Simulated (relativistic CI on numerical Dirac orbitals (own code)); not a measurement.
Calculated levels, At81+

Calculated at this level of theory: Dirac-Coulomb-Breit CI, orbitals from a KLI potential per configuration, model QED, unscaled Slater integrals (own radial code, finite nucleus).

Configurations in the expansion (outside the closed core 1s2): 2s2, 2s 2p, 2p2, 2p 3s, 2p 3p, 2s 3s, 2s 3p, 2s 3d, 2s 4s, 2s 4p, 2s 4d, 2s 4f, 2s 5s, 2s 5p, 3s2, 2s 5d, 2s 5f, 2s 5g, 3s 3p, 3p2. Levels of other configurations are missing.

| No. | Configuration | Term | J | E (eV) | % | Lifetime (s) |
| --- | --- | --- | --- | --- | --- | --- |
| 1 | 2s2 | 1S | 0 | 0.0 | 98 |  |
| 2 | 2s 2p | 3P° | 0 | 224.9 | 100 |  |
| 3 | 2s 2p | 3P° | 1 | 263.4 | 69 | 1.23e-10 |
| 4 | 2p2 | 3P | 0 | 621.0 | 67 | 9.18e-12 |
| 5 | 2s 2p | 3P° | 2 | 3042.3 | 100 | 1.02e-11 |
| 6 | 2s 2p | 1P° | 1 | 3151.8 | 69 | 2.02e-14 |
| 7 | 2p2 | 3P | 1 | 3384.5 | 100 | 2.67e-14 |
| 8 | 2p2 | 1D | 2 | 3402.1 | 66 | 2.82e-14 |
| 9 | 2p2 | 3P | 2 | 6219.1 | 66 | 1.39e-14 |
| 10 | 2p2 | 1S | 0 | 6301.7 | 68 | 1.27e-14 |
| 11 | 2s 3s | 3S | 1 | 15254.4 | 100 | 1.49e-15 |
| 12 | 2s 3s | 1S | 0 | 15298.4 | 99 | 1.87e-15 |
| 13 | 2s 3p | 3P° | 1 | 15356.0 | 66 | 1.07e-15 |
| 14 | 2s 3p | 3P° | 0 | 15357.1 | 100 | 1.28e-13 |
| 15 | 2p 3s | 3P° | 0 | 15528.2 | 100 | 2.02e-15 |
| 16 | 2p 3s | 3P° | 1 | 15531.1 | 66 | 1.71e-15 |
| 17 | 2p 3p | 3D | 1 | 15588.8 | 74 | 6.64e-16 |
| 18 | 2p 3p | 3P | 0 | 15659.1 | 67 | 6.73e-16 |
| 19 | 2s 3p | 3P° | 2 | 16191.4 | 100 | 6.96e-14 |
| 20 | 2s 3p | 1P° | 1 | 16200.1 | 67 | 8.90e-16 |
| 21 | 2s 3d | 3D | 1 | 16229.9 | 100 | 3.00e-16 |
| 22 | 2s 3d | 3D | 2 | 16235.5 | 66 | 2.82e-16 |
| 23 | 2p 3p | 3D | 2 | 16443.3 | 35 | 7.28e-16 |
| 24 | 2s 3d | 3D | 3 | 16444.8 | 100 | 3.35e-16 |
| 25 | 2p 3p | 3P | 1 | 16453.2 | 49 | 1.25e-15 |
| 26 | 2s 3d | 1D | 2 | 16474.9 | 44 | 4.27e-16 |
| 27 | 2p 3s | 3P° | 2 | 18377.2 | 100 | 2.34e-15 |
| 28 | 2p 3s | 1P° | 1 | 18389.1 | 67 | 1.32e-15 |
| 29 | 2p 3p | 3P | 1 | 18466.0 | 51 | 6.97e-16 |
| 30 | 2p 3p | 3D | 2 | 18466.8 | 49 | 6.94e-16 |

Energies count from the lowest computed level; ° marks odd parity; lifetimes are radiative, by E1, M1, E2, M2 decay to levels of this space only; some are left blank where a channel outside the calculation adds to the decay or the decay crosses a small, uncertain gap.

The mean weight of the leading LS term, summed over parents, in these 30 levels is 77 %, and that of the leading jj configuration (from the same eigenvectors) 98 %, so jj coupling describes them better and the LS labels are nominal.

At this charge energies of transitions that change n are usually good to better than 1 %, and those within a shell (Δn = 0) to a few per cent.

LS names give the leading component of a level, which can be under half, so a name can repeat, a term be missing and a line seem to break the LS rules.

Time and hardware: the run behind this needed 0.9 s of wall time on one thread (processor not recorded).
